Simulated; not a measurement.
Results at the PBE0-D4/def2-TZVP geometry: LUMO energy (B3LYP/def2-TZVPP) 0.65 eV; size of the dipole moment (ωB97M-V/def2-TZVPP) 0.06 D; HOMO–LUMO gap (ωB97M-V/def2-TZVPP) 12.45 eV.

Each molecule was computed in one conformer, which needn't be the lowest.

(1) Which molecule gave them?
A. `COC(=O)C(=O)OC`
B. `C1CCC(C2CCCCC2)CC1`
C. `CC1(C)CCC(=O)CC1=O`
D. `CCSSCC`

## Answers

(1) B. The others give `CCSSCC`: -0.24, 2.02, 10.85; `CC1(C)CCC(=O)CC1=O`: -1.25, 3.77, 10.84; `COC(=O)C(=O)OC`: -1.88, 0.01, 11.01.

B3LYP here is the variant with VWN-RPA as its local correlation; programs differ in this.

Wall times of runs on species here: PBE0-D4/def2-TZVP vibrational analysis (2 runs), 2 to 2.4 min each. They ran on one NVIDIA H100 GPU, with 2 threads of AMD EPYC 7R13. Shared hosts and GPUs; development build.
